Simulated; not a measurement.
Reactions of C3H10OSi, SMILES `CCC[SiH2]O`.

Calculated with an electronic-structure code (gas phase, PBE0-D4/def2-TZVP geometries, no zero-point term in ΔE). CCSD(T)/CBS adds triple-zeta CCSD(T) − MP2 to the extrapolated MP2 energy (def2 sets, frozen cores). This one scheme is used for every species. DFT in def2-TZVPP. For Ga outer-core shells are correlated without core-valence functions, which leaves a few kJ/mol of doubt a bond. Scalar relativity is left out up to krypton. Each species was taken in one conformer, which may not be the lowest.

| reaction | ωB97X-V (kcal/mol) | CCSD/CBS(def2) (kcal/mol) |
| --- | --- | --- |
| `CCC[SiH2]O` + `O[Si](F)(F)CCl` → `O[SiH2]C[Si](O)(F)F` + `CCCCl` | -13.5 | -13.3 |
| `CCC[SiH2]O` + `CCO` → `CCOCC` + `C[SiH2]O` | 3.1 | 4.2 |
| `CCC[SiH2]O` + H₂S → `O[SiH2]CS` + `CC` | 0.0 | 0.3 |
| `CCC[SiH2]O` + `CC(=N)O` → `CC(=N)O[SiH2]O` + `CCC` | -28.9 | -29.5 |
| `CCC[SiH2]O` + `[SiH3][GaH2]` → `O[SiH2][GaH][SiH3]` + `CCC` | -3.3 | -4.1 |
| `CCC[SiH2]O` + `CN[SiH3]` → `CN([SiH3])[SiH2]O` + `CCC` | -19.2 | -19.9 |
| `CCC[SiH2]O` + `CCC(=O)O` → `CCOC(=O)CC` + `C[SiH2]O` | 3.6 | 4.5 |
| `CCC[SiH2]O` + H₂O → `CCCO` + `O[SiH3]` | 17.4 | 19.4 |
| `CCC[SiH2]O` + `NC(N)O` → `COC(N)N` + `CC[SiH2]O` | 7.8 | 9.3 |
| `CCC[SiH2]O` + CH₃NH₂ → `CN[SiH2]O` + `CCC` | -17.8 | -18.2 |

**Question.** Give the CCSD(T)/CBS values in the same order. (Best estimate.)

**Answer.** Computed: -13.4, 4.3, 0.0, -29.3, -4.2, -20.0, 4.4, 19.9, 9.4, -17.9 kcal/mol.

Largest T1 diagnostic: 0.014, for `CCC(=O)O`.

Wall-clock times of runs on species here (3 to 17 atoms): PBE0-D4/def2-TZVPP single point (27 runs), 0.2 to 10 s each on 2 to 4 threads, plus one NVIDIA H100 GPU for 4 of the runs; PBE0-D4/def2-TZVP vibrational analysis (20 runs), 0.8 s to 3.3 min each on 2 to 4 threads. They ran on various AMD EPYC, Arm Neoverse and Intel Xeon processors (where recorded). Some hosts and some GPUs were shared, and the program was a development build.
